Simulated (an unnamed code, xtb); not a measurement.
Final energies of C3H9Ge (drawn as C[C](C)[GeH3]), multiplicity 2 in kcal/mol relative to the start "bond C2-Ge4 stretched by 1.4 A", each level at its own relaxed geometry (xtb for GFN2-xTB, else the unnamed code in def2-TZVP; the unnamed code runs unrestricted). A star marks a level that ends at another structure (bonds, symmetry or shape) than B3LYP (VWN5). An optimiser finds the nearest stationary point, so a lower structure may exist.

GFN2-xTB has no spin polarisation.

The structure taken as zero, at B3LYP (VWN5)/def2-TZVP:

```xyz
13

C     -0.4196     1.5107     0.0812
C     -0.1199     0.0468     0.0885
C     -1.2856    -0.8850     0.1664
Ge     1.6784    -0.6146    -0.2135
H     -0.9624     1.8029    -0.8307
H     -1.0728     1.7847     0.9203
H      0.4756     2.1322     0.1384
H     -1.9086    -0.8219    -0.7389
H     -0.9929    -1.9294     0.2857
H     -1.9456    -0.6233     1.0041
H      1.8524    -1.9913     0.4604
H      1.9928    -0.7935    -1.7205
H      2.7080     0.3815     0.3583
```
Charge 0, spin multiplicity 2.

Some of these ends are very flat (a mode under 20 cm⁻¹), so their symmetry is not resolved and earns no star.

```json
[
 {"start": "bond C2-Ge4 stretched by 1.4 A", "ends at B3LYP (VWN5) as": "same bonds (Cs)", "GFN2-xTB": "0.0", "PBE": "0.0", "B3LYP (VWN5)": "0.0"},
 {"start": "every atom displaced at random, sigma 0.40 A", "ends at B3LYP (VWN5) as": "separated C3H7Ge + H2 (closest contact H···H 3.5 Å) (C1)", "GFN2-xTB": "0.0*", "PBE": "49.6*", "B3LYP (VWN5)": "47.8"}
]
```

* every atom displaced at random, sigma 0.40 A, GFN2-xTB: same bonds (C1); the bonds of the zero, against which: another conformation or arrangement.
* every atom displaced at random, sigma 0.40 A, PBE: complex of C3H7Ge + H2 (closest contact H···H 3.0 Å) (C1); against B3LYP (VWN5): another conformation or arrangement.

every atom displaced at random, sigma 0.40 A at B3LYP (VWN5): Which piece holds the spin is not read from the run.
every atom displaced at random, sigma 0.40 A at B3LYP (VWN5): Distances between the pieces and their soft modes are only loosely converged.
